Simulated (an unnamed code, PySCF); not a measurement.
System: tert-butylsilane, C4H12Si (charge 0, singlet). SMILES: CC(C)([SiH3])C
Coordinates optimised at B3LYP-D3(BJ)/def2-TZVP (unnamed code):
```
C
C 1 1.5358
H 2 1.0923 1 111.73
H 2 1.0923 3 107.92 1 123.22
H 2 1.0951 3 107.55 4 115.76
C 1 1.5358 2 109.63 3 -59.29
H 6 1.0923 1 111.73 2 59.29
H 6 1.0923 7 107.92 1 -123.22
H 6 1.0951 7 107.55 8 -115.76
C 1 1.5358 2 109.63 3 -179.68
H 10 1.0923 1 111.73 2 -59.29
H 10 1.0923 11 107.92 1 123.22
H 10 1.0951 11 107.55 12 115.76
Si 1 1.8968 2 109.31 3 60.51
H 14 1.4846 1 110.36 2 -60.00
H 14 1.4846 15 108.57 1 121.07
H 14 1.4846 15 108.57 16 117.85
```
Charge 0, spin multiplicity 1.

Wanted: enthalpy of formation at 298 K, in kcal/mol. Terms: no dispersion term unless named; LANL2DZ with its own core potentials from Na on; no spin-orbit coupling; non-relativistic; six Cartesian d functions in 6-31G* and its kin unless marked 5d; valence correlation only; open shells spin-unrestricted. Basis-set limits of correlation are two-point, X^-3; Hartree-Fock from the larger set. First-principles rows: single points at B3LYP-D3(BJ) geometries (unnamed code), with unscaled harmonic terms from B3LYP/6-31G* (unnamed code) at its own minima, enthalpies of formation by atomisation with measured atoms.

Coupled cluster (unnamed code) is a level with limits of its own, used here on species with T1 under 0.025 (0.045 for open shells) and stable references: CCSD(T)/CBS(cc-pV(T+d)Z,cc-pV(Q+d)Z).

Value to compare with, CCSD(T)/CBS(cc-pV(T+d)Z,cc-pV(Q+d)Z) (unnamed code): -18.9 kcal/mol.

```tsv
level	program	enthalpy of formation at 298 K (kcal/mol)	difference
HF/STO-3G	unnamed code	-1.9	17.0
HF/3-21G	unnamed code	388.0	406.9
HF/6-31G*	unnamed code	339.8	358.7
PBE/3-21G	unnamed code	-21.1	-2.2
PBE/def2-SVP	unnamed code	-30.2	-11.3
BP86/def2-SVP	PySCF	-48.4	-29.5
B3LYP/3-21G	unnamed code	10.4	29.3
B3LYP/LANL2DZ	unnamed code	24.7	43.6
B3LYP/6-31G*	unnamed code	-6.2	12.7
PBE0/6-31G*	unnamed code	-16.7	2.2
wB97X-V/def2-TZVPD	unnamed code	-21.3	-2.4
B2PLYP-D3(BJ)/def2-TZVPD	unnamed code + dftd3	-3.8	15.1
```

Among the 10 habitual levels, HF/3-21G lies farthest from CCSD(T)/CBS(cc-pV(T+d)Z,cc-pV(Q+d)Z) (unnamed code) (406.9 kcal/mol); 7 of 10 lie above it, and their mean absolute difference is 91.3 kcal/mol, the median 23.1. One case shows no general order.

The levels are drawn from those run, B3LYP/6-31G* more often than the rest, none by its result; left out are runs that failed, that the program found above a lower state of the same kind, or whose <S^2> lies over 0.5 above the pure value.
